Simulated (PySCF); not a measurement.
Vertical excitations of a molecule C4H4F2O2 from TDA-B3LYP/def2-SVPD run with PySCF 2.14.0, as energy in eV (oscillator strength): 5.78 (0.000), 6.33 (0.034), 6.68 (0.008), 6.87 (0.019), 7.42 (0.021), 7.53 (0.580). Lowest triplet (TDA): 4.63 eV. The structure is a stationary point at B3LYP-D3(BJ)/def2-SVP. The values are those of a single conformer.

Question: Which structure fits?
A. O=CCOC=C(F)F
B. CO[C@@]1(F)OC=C1F
C. C=CC1OC(F)(F)O1
D. C=C1OC(C(F)F)O1

Answer: D, C=C1OC(C(F)F)O1
